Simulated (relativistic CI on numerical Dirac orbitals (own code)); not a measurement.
Electric-dipole transitions in Ds XL

Calculated at this level of theory: Dirac-Coulomb-Breit CI, separate exchange-only KLI orbitals for each configuration, a model potential for QED, unscaled Slater integrals (own radial code, finite nucleus).

CI space (outside the closed core [Kr] 4d10 4f14): 5s2 5p6 5d3, 5s2 5p6 5d2 5f, 5s2 5p5 5d4, 5s2 5p6 5d2 5g, 5s2 5p6 5d2 6s, 5s 5p6 5d4, 5s2 5p6 5d 5f 6s, 5s2 5p6 5d2 6p, 5s 5p6 5d3 5f, 5s2 5p6 5d 5f 5g, 5s2 5p6 5d 5f2, 5s2 5p6 5f3, 5s2 5p6 5f2 5g, 5s2 5p6 5f2 6s, 5s2 5p6 5f2 6p, 5s2 5p6 5d 5g2, 5s2 5p6 5f 5g2, 5s2 5p6 5g3, 5s2 5p6 5g2 6s, 5s2 5p6 5g2 6p, 5s2 5p6 5d 6s2, 5s2 5p6 5f 6s2, 5s2 5p6 5g 6s2, 5s2 5p6 6s2 6p, 5p6 5d5, 5p5 5d6, 5s2 5p6 5d 5f 6p, 5s2 5p6 5f 5g 6p, 5s2 5p6 5f 6s 6p, 5s2 5p6 5f 6p2. Double excitations out of closed p, d and f shells are left out; levels of such configurations are missing from the list, as are those of other unlisted configurations, and high levels can miss mixing partners. These lack a partner that the ground configuration has and come out too high: 5s 5p6 5d3 5f.

| λ vac (Å) | Lower | Upper | A (s⁻¹) | log gf | S velocity/length |
| --- | --- | --- | --- | --- | --- |
| 47.067 | 5s2 5p6 5d3 2G_7/2 [5] | 5s2 5p6 5d2 5f 2G°_9/2 [176] | 1.13e+12 | 0.57 | 0.78 |
| 47.408 | 5s2 5p6 5d3 2D_3/2 [1] | 5s2 5p6 5d2 5f 2F°_5/2 [97] | 6.26e+12 | 1.10 | 0.76 |
| 47.554 | 5s2 5p6 5d3 4P_3/2 [3] | 5s2 5p6 5d2 5f 2D°_5/2 [168] | 1.51e+12 | 0.49 | 0.77 |
| 47.616 | 5s2 5p6 5d3 4F_5/2 [2] | 5s2 5p6 5d2 5f 4P°_5/2 [163] | 1.05e+12 | 0.33 | 0.78 |
| 47.642 | 5s2 5p6 5d3 4F_5/2 [2] | 5s2 5p6 5d2 5f 2G°_7/2 [162] | 1.26e+12 | 0.54 | 0.75 |
| 47.663 | 5s2 5p6 5d3 2H_9/2 [6] | 5s2 5p6 5d2 5f 2I°_11/2 [172] | 2.64e+12 | 1.03 | 0.76 |
| 47.735 | 5s2 5p6 5d3 4F_5/2 [2] | 5s2 5p6 5d2 5f 4G°_7/2 [159] | 1.88e+12 | 0.71 | 0.75 |
| 47.863 | 5s2 5p6 5d3 2D_3/2 [1] | 5s2 5p6 5d2 5f 2P°_3/2 [94] | 2.04e+12 | 0.45 | 0.81 |
| 47.889 | 5s2 5p6 5d3 2H_9/2 [6] | 5s2 5p6 5d2 5f 2H°_11/2 [169] | 3.74e+12 | 1.19 | 0.76 |
| 47.946 | 5s2 5p6 5d3 2G_7/2 [5] | 5s2 5p5 5d4 2G°_9/2 [167] | 2.81e+12 | 0.99 | 0.75 |
| 47.972 | 5s2 5p6 5d3 4P_3/2 [3] | 5s2 5p6 5d2 5f 4F°_3/2 [161] | 3.46e+12 | 0.68 | 0.79 |
| 47.986 | 5s2 5p6 5d3 4F_5/2 [2] | 5s2 5p6 5d2 5f 4D°_5/2 [157] | 1.93e+12 | 0.60 | 0.76 |
| 48.119 | 5s2 5p6 5d3 2G_7/2 [5] | 5s2 5p6 5d2 5f 2H°_9/2 [165] | 1.08e+12 | 0.58 | 0.75 |
| 48.295 | 5s2 5p6 5d3 4P_3/2 [3] | 5s2 5p6 5d2 5f 4D°_5/2 [157] | 1.25e+12 | 0.42 | 0.75 |
| 48.305 | 5s2 5p6 5d3 4P_1/2 [4] | 5s2 5p6 5d2 5f 4F°_3/2 [161] | 1.49e+12 | 0.32 | 0.75 |
| 48.323 | 5s2 5p6 5d3 2G_7/2 [5] | 5s2 5p6 5d2 5f 2G°_7/2 [162] | 1.27e+12 | 0.55 | 0.79 |
| 48.408 | 5s2 5p6 5d3 2D_3/2 [1] | 5s2 5p5 5d4 2P°_3/2 [92] | 1.84e+12 | 0.41 | 0.80 |
| 48.418 | 5s2 5p6 5d3 2G_7/2 [5] | 5s2 5p6 5d2 5f 4G°_7/2 [159] | 1.35e+12 | 0.58 | 0.74 |
| 48.662 | 5s2 5p6 5d3 2D_5/2 [7] | 5s2 5p6 5d2 5f 2F°_7/2 [175] | 1.11e+12 | 0.50 | 0.79 |
| 48.912 | 5s2 5p6 5d3 4F_7/2 [8] | 5s2 5p6 5d2 5f 2F°_7/2 [200] | 2.12e+12 | 0.78 | 0.77 |
| 48.975 | 5s2 5p6 5d3 4F_7/2 [8] | 5s2 5p6 5d2 5f 4G°_9/2 [199] | 2.70e+12 | 0.99 | 0.75 |
| 49.220 | 5s2 5p6 5d3 2D_5/2 [7] | 5s2 5p6 5d2 5f 2G°_7/2 [170] | 1.35e+12 | 0.59 | 0.80 |
| 49.346 | 5s2 5p6 5d3 4F_9/2 [9] | 5s2 5p6 5d2 5f 4G°_9/2 [199] | 2.18e+12 | 0.90 | 0.75 |
| 49.349 | 5s2 5p6 5d3 2D_5/2 [7] | 5s2 5p6 5d2 5f 2D°_5/2 [168] | 2.09e+12 | 0.66 | 0.75 |
| 49.402 | 5s2 5p6 5d3 2D_5/2 [7] | 5s2 5p6 5d2 5f 2D°_3/2 [166] | 2.23e+12 | 0.51 | 0.80 |
| 49.772 | 5s2 5p6 5d3 2D_5/2 [7] | 5s2 5p6 5d2 5f 2G°_7/2 [162] | 8.63e+11 | 0.41 | 0.80 |
| 50.043 | 5s2 5p6 5d3 4F_5/2 [2] | 5s2 5p6 5d2 5f 2G°_7/2 [138] | 1.06e+12 | 0.50 | 0.77 |
| 50.173 | 5s2 5p6 5d3 4F_5/2 [2] | 5s2 5p6 5d2 5f 4D°_3/2 [135] | 1.42e+12 | 0.33 | 0.77 |
| 50.333 | 5s2 5p6 5d3 4P_3/2 [3] | 5s2 5p6 5d2 5f 4F°_5/2 [139] | 8.09e+11 | 0.27 | 0.77 |
| 50.547 | 5s2 5p6 5d3 2H_9/2 [6] | 5s2 5p6 5d2 5f 2G°_9/2 [141] | 1.81e+12 | 0.84 | 0.75 |
| 50.794 | 5s2 5p6 5d3 2G_7/2 [5] | 5s2 5p6 5d2 5f 2G°_7/2 [138] | 7.59e+11 | 0.37 | 0.80 |
| 50.879 | 5s2 5p6 5d3 4P_1/2 [4] | 5s2 5p6 5d2 5f 4D°_3/2 [135] | 1.23e+12 | 0.28 | 0.77 |
| 53.690 | 5s2 5p6 5d3 4F_7/2 [8] | 5s2 5p6 5d2 5f 2G°_9/2 [176] | 6.05e+11 | 0.42 | 0.76 |
| 54.081 | 5s2 5p6 5d3 4P_5/2 [12] | 5s2 5p6 5d2 5f 2F°_7/2 [180] | 1.55e+12 | 0.74 | 0.79 |
| 54.136 | 5s2 5p6 5d3 4F_9/2 [9] | 5s2 5p6 5d2 5f 2G°_9/2 [176] | 1.06e+12 | 0.67 | 0.77 |
| 54.649 | 5s2 5p6 5d3 4F_7/2 [8] | 5s2 5p6 5d2 5f 2G°_7/2 [170] | 8.28e+11 | 0.47 | 0.76 |
| 54.912 | 5s2 5p6 5d3 4F_9/2 [9] | 5s2 5p6 5d2 5f 2I°_11/2 [172] | 6.81e+11 | 0.57 | 0.75 |
| 55.721 | 5s2 5p6 5d3 2H_11/2 [13] | 5s2 5p6 5d2 5f 2I°_11/2 [172] | 8.85e+11 | 0.69 | 0.74 |
| 56.030 | 5s2 5p6 5d3 2H_11/2 [13] | 5s2 5p6 5d2 5f 2H°_11/2 [169] | 8.24e+11 | 0.67 | 0.68 |
| 56.123 | 5s2 5p6 5d3 2H_11/2 [13] | 5s2 5p5 5d4 2G°_9/2 [167] | 1.31e+12 | 0.79 | 0.65 |
| 56.273 | 5s2 5p6 5d3 4F_9/2 [9] | 5s2 5p5 5d4 2G°_7/2 [158] | 1.27e+12 | 0.68 | 0.71 |
| 56.740 | 5s2 5p6 5d3 2H_11/2 [13] | 5s2 5p6 5d2 5f 2K°_13/2 [160] | 7.25e+11 | 0.69 | 0.73 |
| 56.790 | 5s2 5p6 5d3 2G_7/2 [5] | 5s2 5p5 5d4 2F°_7/2 [91] | 5.78e+11 | 0.35 | 0.70 |
| 56.806 | 5s2 5p6 5d3 2H_9/2 [6] | 5s2 5p5 5d4 2F°_7/2 [91] | 1.09e+12 | 0.63 | 0.67 |
| 58.073 | 5s2 5p6 5d3 2H_9/2 [6] | 5s2 5p6 5d2 5f 4I°_11/2 [84] | 4.80e+11 | 0.46 | 0.70 |

Terms are leading LS components. Brackets give the number of a level in order of energy, since labels repeat. The list gives strong lines, with weight on those to low levels, among the lowest 200 of 2680 levels, so that lines to higher ones, which can be the strongest, are missing. Levels whose partners in the same complex of configurations lie outside the list can be far off, and so can their lines. Rates are taken at the computed energies, electric ones in the length gauge. A velocity-to-length ratio far from 1 marks an uncertain rate.

At this charge energies of transitions that change n are usually good to better than 1 %, and those within a shell (Δn = 0) to a few per cent. Terms inside the open d or f shell come out 10 to 20 % too wide with unscaled integrals.

LS names give the leading component of a level, which can be under half, so a name can repeat, a term be missing and a line seem to break the LS rules.

Run time: the calculation behind this needed 4.9 s of wall time on one thread of Arm Neoverse N1. The host was shared with other jobs.
